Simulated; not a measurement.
Reaction (substitution at a C–O bond): `CC1=CC(C)=[O+][Ti-]([OH])([OH])([OH])[O]1` + `[OH][Sn][Cl]` → `CC1=CC(C)=[O+][Sn-]([Cl])[O]1` + `[OH][Ti]([OH])([OH])[OH]`

Isolated molecules relaxed with PBE0-D4/def2-TZVP; ΔE leaves out vibrations. CCSD(T)/CBS adds triple-zeta CCSD(T) − MP2 to the extrapolated MP2 energy (def2 sets, frozen cores). Functionals use def2-TZVPP. def2 core potentials past Kr. For Sn, Ti outer-core shells are correlated without core-valence functions, which leaves a few kJ/mol of doubt a bond. Scalar relativity is left out up to krypton. One conformer a species, not always the lowest.

```tsv
level	ΔE (eV)
PBE0-D4	-0.56
revPBE	-0.52
```

What does CCSD(T)/CBS give? (An estimate is asked.)

The calculation gave: -0.48 eV. The listed levels differ from it by -0.08, -0.04 eV.

Largest T1 diagnostic among the species: 0.024, so the coupled-cluster value is less sure than usual.

From r2SCAN to r2SCAN0 (25 % exact exchange), in def2-TZVPP and without D4, ΔE moves by −0.04 eV. Leaving LDA and LC-ωPBE aside and taking each functional with its dispersion term where it has one, the values, not all of them listed here, spread over 0.13 eV, from ωB97X-V to B97M-V.

CCSD(T)/CBS has its own doubt, a few kJ/mol and more with outer-core shells, so smaller differences from it don't rank the levels.

Wall times of runs on species here (4 to 21 atoms): PBE0-D4/def2-TZVPP single point (4 runs), 0.75 to 6.5 s each on 4 to 5 threads, plus one NVIDIA H100 GPU for 2 of the runs; PBE0-D4/def2-TZVP vibrational analysis (2 runs), 16 s to 2.1 min each on 4 threads. They ran on AMD EPYC 7R13 or Arm Neoverse V2 (where recorded). Some hosts and some GPUs were shared, so the times are rough. The program was a development build.
